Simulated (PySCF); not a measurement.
# Mayer bond orders and bond lengths

Species: C₃H₁₁F₂NSi₂.
Numbering: `[CH3:1][N:2]([CH2:3][CH:4]([F:5])[F:6])[SiH2:7][SiH3:8]` (hydrogens: H9, H10, H11 on C1; H12, H13 on C3; H14 on C4; H15, H16 on Si7; H17, H18, H19 on Si8)

Structure used (GFN2-xTB), in Å, numbered top down from 1:
```
atom  x, y, z in Å
C1    -0.6793    2.0348    0.1932
N2    -0.0431    0.7763   -0.1232
C3    -0.8889   -0.1176   -0.8550
C4    -1.9884   -0.7658   -0.0039
F5    -2.4280   -1.9097   -0.5854
F6    -3.0778    0.0328    0.1087
Si7    1.2814    0.2083    0.8374
Si8    2.4526   -1.4577   -0.2445
H9     0.0552    2.7036    0.6324
H10   -1.5065    1.9176    0.8994
H11   -1.0697    2.4924   -0.7188
H12   -0.2933   -0.9340   -1.2687
H13   -1.3765    0.4163   -1.6805
H14   -1.6439   -1.0124    1.0120
H15    0.8443   -0.2025    2.1932
H16    2.0639    1.4332    1.0504
H17    1.8500   -1.9938   -1.4714
H18    2.6468   -2.6101    0.6388
H19    3.7915   -1.0026   -0.6215
```

Bond orders from the PBE0/pcSseg-1 density (PySCF). Isolated species at its GFN2-xTB geometry (one conformer only). GFN2-xTB frequencies show an imaginary mode (70i cm⁻¹), so this geometry is no minimum at that level.

(1) How far do the computed orders between heavy atoms stray from the drawn ones?

(2) Set the Mayer orders of the bonds beside their lengths.

## Answers

(1) The largest departure is 0.100, at Si7–Si8 (drawn single, 0.900).

(2) 
| bond | drawn as | length (Å) | Mayer order |
| --- | --- | --- | --- |
| C1–N2 | single | 1.445 | 0.944 |
| N2–C3 | single | 1.432 | 0.979 |
| C3–C4 | single | 1.534 | 0.976 |
| C4–F5 | single | 1.356 | 0.948 |
| C4–F6 | single | 1.355 | 0.945 |
| N2–Si7 | single | 1.732 | 0.936 |
| Si7–Si8 | single | 2.306 | 0.900 |
| C1–H9 | single | 1.086 | 0.963 |
| C1–H10 | single | 1.094 | 0.957 |
| C1–H11 | single | 1.093 | 0.960 |
| C3–H12 | single | 1.092 | 0.936 |
| C3–H13 | single | 1.097 | 0.931 |
| C4–H14 | single | 1.101 | 0.952 |
| Si7–H15 | single | 1.483 | 0.887 |
| Si7–H16 | single | 1.469 | 0.942 |
| Si8–H17 | single | 1.468 | 0.932 |
| Si8–H18 | single | 1.465 | 0.935 |
| Si8–H19 | single | 1.464 | 0.939 |

Bonds between the same two heavy elements. C–N: lowest C1–N2 (0.944, 1.445 Å), highest N2–C3 (0.979, 1.432 Å). C–F: all 2 within 0.02 of one another (0.945 to 0.948).

Question: Sum the orders of all bonds at each heavy atom with more than one neighbour and set the sums beside the valence in the SMILES.

Answer: C1 3.824 (drawn 4), N2 2.859 (drawn 3), C3 3.822 (drawn 4), C4 3.821 (drawn 4), Si7 3.665 (drawn 4), Si8 3.706 (drawn 4). Orders between atoms that aren't bonded are not in these sums.

For a closed shell the Mayer order of atoms A and B is Σ (PS)μν (PS)νμ over the basis functions μ on A and ν on B, with P the density and S the overlap matrix.

Timing: the PBE0/pcSseg-1 NMR shielding run behind this (19 atoms in its input) took 58 s of wall time on one thread of Arm Neoverse N1, with a peak memory of 0.93 GiB. The host was shared, so the time is rough.
